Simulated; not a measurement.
A made-up structure of C$_{2}$H$_{2}$BO (charge -1), closed shell:

```csv
atom,x (Å),y (Å),z (Å)
O1,-1.8410,-1.0885,1.0951
B2,0.6448,0.2133,0.3994
C3,-0.7607,-0.4497,0.4525
C4,-0.0187,0.1570,-0.7719
H5,1.6781,0.6317,0.6817
H6,0.2422,0.4950,-1.7838
```

It is relaxed with PBE-D4/def2-SVPD and then PBE0-D4/def2-TZVPD. Atoms count as bonded within 1.22 times the sum of their covalent radii (H–H: 0.88 Å). The end point is not checked to be a true minimum.

Question: Does its bonding change? (Judge from chemistry; the calculation decides.)

Answer: By the calculation: No: no bond forms or breaks.

Where it ends: The first stage lowers the energy by 1.68 eV in 6 steps. It ends as C₂H₂BO ([O][C]1[BH][CH]1), total charge -1:
```json
{"atom": "O1", "x (Å)": "-1.6725", "y (Å)": "-0.9461", "z (Å)": "0.7954"}
{"atom": "B2", "x (Å)": "0.7408", "y (Å)": "0.2426", "z (Å)": "0.4698"}
{"atom": "C3", "x (Å)": "-0.6408", "y (Å)": "-0.3804", "z (Å)": "0.3883"}
{"atom": "C4", "x (Å)": "-0.0282", "y (Å)": "0.1499", "z (Å)": "-0.7593"}
{"atom": "H5", "x (Å)": "1.7609", "y (Å)": "0.6011", "z (Å)": "1.0033"}
{"atom": "H6", "x (Å)": "-0.2153", "y (Å)": "0.2917", "z (Å)": "-1.8245"}
```

Labels in which every atom is bracketed show which atoms are joined, not bond orders.

For scale, one of the runs: PBE0-D4/def2-TZVPD relaxation, 169 basis functions, launched by `dft run in.yaml --threads 2 --pin off --events-out ev --progress --plain --max-ram 4352MiB`. Hardware: 2 CPU threads of an Arm Neoverse V2, shared host. Wall time about 21 s.
